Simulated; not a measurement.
`C[SiH](O)Cl` + NH₃ → `C[SiH](N)Cl` + H₂O  (ligand exchange at the Si–O bond)

Isolated molecules relaxed with PBE0-D4/def2-TZVP; ΔE leaves out vibrations. CBS: MP2 limit from def2 TZ/QZ plus the TZ coupled-cluster correction, frozen cores. This one scheme is used for every species. Functionals use def2-TZVPP. B3LYP here is the variant with VWN-RPA as its local correlation; programs differ in this. Each species was taken in one conformer, which may not be the lowest.

```json
{"level": "r2SCAN-D4", "ΔE (kJ/mol)": "43.0", "difference from CCSD(T)/CBS": "3.9"}
{"level": "r2SCAN0-D4", "ΔE (kJ/mol)": "41.8", "difference from CCSD(T)/CBS": "2.7"}
{"level": "CAM-B3LYP-D4", "ΔE (kJ/mol)": "42.8", "difference from CCSD(T)/CBS": "3.7"}
{"level": "B2PLYP", "ΔE (kJ/mol)": "43.8", "difference from CCSD(T)/CBS": "4.7"}
{"level": "PBE0", "ΔE (kJ/mol)": "39.5", "difference from CCSD(T)/CBS": "0.4"}
{"level": "B3LYP", "ΔE (kJ/mol)": "44.4", "difference from CCSD(T)/CBS": "5.3"}
{"level": "HF/def2-SVP", "ΔE (kJ/mol)": "40.2", "difference from CCSD(T)/CBS": "1.1"}
{"level": "CCSD(T)/def2-SVP", "ΔE (kJ/mol)": "38.6", "difference from CCSD(T)/CBS": "-0.5"}
{"level": "SCS-MP2/def2-TZVPP", "ΔE (kJ/mol)": "42.5", "difference from CCSD(T)/CBS": "3.4"}
{"level": "CCSD/def2-TZVPP", "ΔE (kJ/mol)": "42.0", "difference from CCSD(T)/CBS": "2.9"}
{"level": "CCSD(T)/CBS", "ΔE (kJ/mol)": "39.1", "difference from CCSD(T)/CBS": "0"}
```

(1) What do rigid-rotor, harmonic-oscillator terms from PBE0-D4/def2-TZVP frequencies (298.15 K, 1 bar) make of the CCSD(T)/CBS value? (Estimate.)

Largest T1 diagnostic among the species: 0.010.

Answers

(1) The calculation gave: ΔZPE = -2.1 kJ/mol, ΔH = +37.7 kJ/mol, ΔS = 0 J/(mol·K), ΔG = +37.6 kJ/mol.

Leaving LDA and LC-ωPBE aside and taking each functional with its dispersion term where it has one, the values, not all of them listed here, spread over 9.9 kJ/mol, from revPBE-D4 to B97M-V. The D4 term adds −3.0 kJ/mol with B3LYP and −1.7 kJ/mol with PBE0; it sums over pairs of atoms, weighted by their polarisabilities, and B3LYP, whose exchange is more repulsive, gets the larger term. In def2-TZVPP, CCSD(T) changes the Hartree–Fock value by −6.4 kJ/mol (the triples alone add −0.6 kJ/mol) and MP2 changes it by −7.3 kJ/mol.

CCSD(T)/CBS has its own doubt, a few kJ/mol and more with outer-core shells, so smaller differences from it don't rank the levels.

Wall times of runs on species here (3 to 10 atoms): LC-wPBE/def2-TZVPP single point, 0.75 s on 2 threads; PBE-D4/def2-TZVPP single point (4 runs), 0.25 to 3.5 s each on 2 threads; CAM-B3LYP-D4/def2-TZVPP single point (4 runs), 0.25 to 4.5 s each on 2 threads; B3LYP-D4/def2-TZVPP single point (4 runs), 0.25 to 6.5 s each on 2 threads; B97M-V/def2-TZVPP single point (4 runs), 0.55 to 13 s each on 2 threads; PBE0-D4/def2-TZVP vibrational analysis (4 runs), 0.8 s to 2.5 min each on 2 threads, plus one NVIDIA H100 GPU for one of the runs. The processor was AMD EPYC 7R13 (where recorded). Some hosts and some GPUs were shared, and the program was a development build.
